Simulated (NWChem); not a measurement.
```json
[
 {"": "A", "SMILES": "[Cl][Ba][Cl]", "formula": "BaCl2", "geometry optimised at": "PBE-D3(BJ)/def2-SVP"},
 {"": "B", "SMILES": "CN[SiH2]O", "formula": "CH7NOSi", "geometry optimised at": "B3LYP/6-31G* (spherical d)"},
 {"": "C", "SMILES": "C=CBr", "formula": "C2H3Br", "geometry optimised at": "B3LYP/6-31G* (spherical d)"},
 {"": "D", "SMILES": "C([SiH2]O)N", "formula": "CH7NOSi", "geometry optimised at": "B3LYP/6-31G* (spherical d)"}
]
```

Q: Rank by dipole moment, lowest first, as NWChem gives it at Hartree-Fock/def2-SVP; def2 core potentials past Kr. Flexible species stand in one conformer each, which need not be the lowest.

A: D (1.40 D), C (1.74 D), B (2.33 D), A (8.60 D)
